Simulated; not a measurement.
Exchange energies: the exact (Fock) value of the Kohn-Sham orbitals and density-functional approximations, in hartree. Species: Lr2+ [Rn] 5f14 7s1; Yb+ [Xe] 4f14 6s1; Cs [Xe] 6s1; H 1s1. Method: non-relativistic Kohn-Sham, LDA (Slater exchange, Perdew-Wang correlation), spin-polarised, spherical densities, point nucleus; computed with a radial shooting solver on a logarithmic mesh with Libxc functionals. Every spin shell is full or empty, so the densities are truly spherical. Functionals are evaluated on that one density, not self-consistently.

\begin{tabular}{lrrrr}
functional & Lr2+ & Yb+ & Cs & H \\ \hline
exact & -519.379 & -275.625 & -183.954 & -0.298390 \\
LDA & -501.98 & -265.18 & -175.35 & -0.25642 \\
B88 & -519.82 & -276.59 & -183.99 & -0.29679 \\
PBE & -517.84 & -275.42 & -183.17 & -0.29324 \\
OPTX & -530.94 & -281.15 & -186.36 & -0.29736 \\
AM05 & -502.79 & -265.80 & -175.90 & -0.26603 \\
EV93 & -516.59 & -275.09 & -183.26 & -0.31084 \\
APBE & -520.56 & -277.15 & -184.48 & -0.29791 \\
r2SCAN & -518.26 & -275.76 & -183.70 & -0.29895 \\
MS2 & -515.99 & -274.52 & -182.82 & -0.29914 \\
\end{tabular}

Run times: 4 timed runs behind this took 0.05 to 0.34 s of wall time each, on one thread of Arm Neoverse V2. The hosts were shared with other jobs.
